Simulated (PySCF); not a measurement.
# Constants of AtN, step by step

State: ³Σ⁻, triplet, unpaired electrons π ↑↑. De refers to At + N. ROHF-based CCSD(T) in PySCF 2.14 with At cc-pVTZ-PP with ECP60, N cc-pVTZ and At cc-pVQZ-PP with ECP60, N cc-pVQZ (frozen core orbitals: 10; scalar-relativistic core potentials). Correlation energies are extrapolated as n⁻³ (n = 3, 4), Hartree–Fock as (n+1)·exp(−9√n). CV is the change on freezing 4 orbitals instead, in At cc-pwCVTZ-PP with ECP60, N cc-pwCVTZ.

```tsv
Level	Re (Å)	ωe (cm⁻¹)	ωexe (cm⁻¹)	αe (cm⁻¹)	De (eV)
CCSD(T)/TZ	2.1108	534.0	4.28	0.00261	1.364
CCSD(T)/QZ	2.0949	546.5	4.09	0.00255	1.525
HF/CBS	2.1122	585.7	2.19	0.00166	-0.529
MP2/CBS	2.0803	566.4	2.47	0.00193	1.385
CCSD/CBS	2.0866	561.2	3.65	0.00238	1.363
CCSD(T)/CBS	2.0887	553.1	4.01	0.00252	1.613
CCSD(T)/CBS+CV	2.0769	557.3	3.94	0.00252	1.652
```

Question: How much is left between CCSD(T)/QZ and the basis-set limit, and how much do the triples give at the limit?

Answer: CCSD(T)/CBS less CCSD(T)/QZ: -6.2 mÅ in Re, +6.6 cm⁻¹ in ωe and +0.088 eV in De. CCSD(T)/CBS less CCSD/CBS: +2.1 mÅ in Re, -8.1 cm⁻¹ in ωe and +0.250 eV in De.

Question: What do the later terms add?

Answer: CV: -11.8 mÅ in Re, +4.2 cm⁻¹ in ωe and +0.039 eV in De, each against the row above.

The T1 diagnostic is 0.048, large enough to doubt a single reference. The state was picked by a PBE0 search and need not be the measured ground state. Spin–orbit coupling, excitations beyond (T) and corrections to the Born–Oppenheimer picture are left out, and spin–orbit coupling matters for open p, d or f shells this heavy.

The whole job (state search and all basis sets along the bond) took about 48 min on 4 threads of Arm Neoverse V1 (shared host), peak memory 12 GiB.
